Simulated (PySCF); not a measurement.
## Dipole moment and polarisability of `Cn1ccnc1C(F)(F)F`

C5H5F3N2.
Geometry (GFN2-xTB, Å), atoms numbered from 1 in this order:
```xyz
15
C5H5F3N2 angstrom
C     -0.4161   -1.6746    0.1163
N      0.3396   -0.4693   -0.0912
C      1.6491   -0.3702   -0.4441
C      1.9309    0.9671   -0.5247
N      0.8276    1.6888   -0.2306
C     -0.1094    0.8104    0.0248
C     -1.5108    1.1351    0.4010
F     -1.7469    2.4384    0.4605
F     -1.8464    0.6158    1.6038
F     -2.4042    0.6087   -0.4671
H     -0.8009   -1.7096    1.1372
H     -1.2582   -1.7185   -0.5770
H      0.2301   -2.5337   -0.0513
H      2.2604   -1.2338   -0.6055
H      2.8509    1.4534   -0.7740
```

Level: wB97X-D/def2-SVPD (PySCF), static field, nuclei fixed, core orbitals frozen in the response. The polarisability tensor in these axes (au):

```
x   83.43  0.26 -8.43
y    0.26 79.28 -0.16
z   -8.43 -0.16 54.37
```

Question: Give the principal values, the mean and the anisotropy Δα = √{½[(α1 − α2)² + (α2 − α3)² + (α1 − α3)²]}.

Answer: Principal values 52.10, 79.27 and 85.71 au; mean 72.36 au = 10.72 Å³ = 11.93 × 10⁻⁴⁰ C²·m²/J; Δα = 30.90 au (43 % of the mean).

Question: What is the dipole moment, and where does it point?

Answer: (1.51, -4.55, -0.39) D, 4.81 D in size, pointing from the negative to the positive side. Measured along this direction, the outermost atoms are F8 at the negative end and H13 at the positive end.

Question: Find the Langevin capture rate constant for NH4+ (18.034 u) meeting this molecule (150.040 u), k = 2.342 × 10⁻⁹ cm³/s × √(α in Å³ / reduced mass in u).

Answer: The reduced mass is 16.10 u, so k = 1.91 × 10⁻⁹ cm³/s. The formula leaves out the permanent dipole, which adds to the capture rate.

Question: Orientational against electronic polarisability at 250 K (dilute gas, rigid molecules)?

Answer: In Gaussian units μ²/3kT = 223.16 Å³ against 10.72 Å³, a ratio of 20.81; the Debye molar polarisation (4π/3)N_A(α + μ²/3kT) is 590.0 cm³/mol, leaving out the vibrational part.

Question: Directions of the eigenvectors, and the extent of the frame along each?

Answer: Largest value along (0.96, 0.05, -0.26), where the nuclei span 5.19 Å; middle along (-0.04, 1.00, 0.01), 5.06 Å; least along (0.26, 0.00, 0.97), 2.14 Å. 

Question: Rayleigh depolarisation ratio (linearly polarised light, static tensor)?

Answer: ρ = 3Δα²/(45ᾱ² + 4Δα²) = 2863.9/(235616 + 3818.5) = 0.012.

Question: Molar refractivity from α?

Answer: Lorentz–Lorenz: R = (4π/3)N_A α = 2.5225 cm³/(mol·Å³) × 10.72 Å³ = 27.0 cm³/mol, in the limit of long wavelengths.

Isolated species at its GFN2-xTB geometry, gas phase.

Timing: the TDDFT wB97X-D/def2-SVPD run behind this (15 atoms in its input) took 86 s (wall time) on one thread (processor not recorded).
